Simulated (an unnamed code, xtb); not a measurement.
## Isomers of C5H4FN3 in order of energy

7 gas-phase structures of C5H4FN3, from a drawn sample of its isomers (lower ones may exist). Each was relaxed with GFN2-xTB; where two conformers were screened, the lower at r2SCAN-D4/def2-SVP is listed:

A. `N#Cc1[nH]ncc1CF`, a singlet
B. `C=Cc1ncnnc1F`, a singlet
C. `C=Cc1ncnc(F)n1`, a singlet
D. `Cn1ncc(C#N)c1F`, a singlet
E. `C#Cc1nc(F)n(C)n1`, a singlet
F. `[H]/N=C\c1ncc(F)cn1`, a singlet
G. `C=Nc1cnc(F)cn1`, a singlet

**Question.** Which do you expect lowest at r2SCAN-D4/def2-SVP, and how would the others follow?

**Answer.** Calculated order at r2SCAN-D4/def2-SVP: C (0.000), F (0.521), G (0.630), D (0.893), A (0.928), B (1.517), E (2.091) eV. Less than 1 kcal/mol parts D and A, so the order within that pair means little.

Energies above the lowest of each column, in eV; the last columns are at B3LYP/def2-SVP geometries and were run for some of them only (a dash: not run or not comparable):

| structure | GFN2-xTB | HF/STO-3G | r2SCAN-D4/def2-SVP | B3LYP/def2-SVP | CCSD(T)/def2-SVP + ΔMP2/def2-TZVPP |
| --- | --- | --- | --- | --- | --- |
| C | 0.000 | 0.574 | 0.000 | 0.000 | 0.000 |
| F | 0.629 | 0.809 | 0.521 | 0.460 | 0.427 |
| G | 0.489 | 1.076 | 0.630 | 0.509 | 0.584 |
| D | 0.611 | 0.000 | 0.893 | – | – |
| A | 0.875 | 0.448 | 0.928 | – | – |
| B | 1.284 | 1.629 | 1.517 | – | – |
| E | 1.097 | 1.718 | 2.091 | – | – |

CCSD(T)/def2-SVP + ΔMP2/def2-TZVPP puts C lowest of those it was run on; HF/STO-3G picks D. Flexible structures stand in one conformer each, not always the lowest. Frequencies (GFN2-xTB) were run for C, F, G alone. ΔMP2 is the change of the MP2 energy from the smaller to the larger basis.

Over these structures GFN2-xTB departs from r2SCAN-D4/def2-SVP by 0.236 eV on average once a common shift is removed. The r2SCAN-D4/def2-SVP energy: about 2 s on a shared host (unnamed code).

Hardware used for the timed runs behind this: 4 threads of Arm Neoverse V1. The machines were shared with other jobs. The unnamed code was a development build.
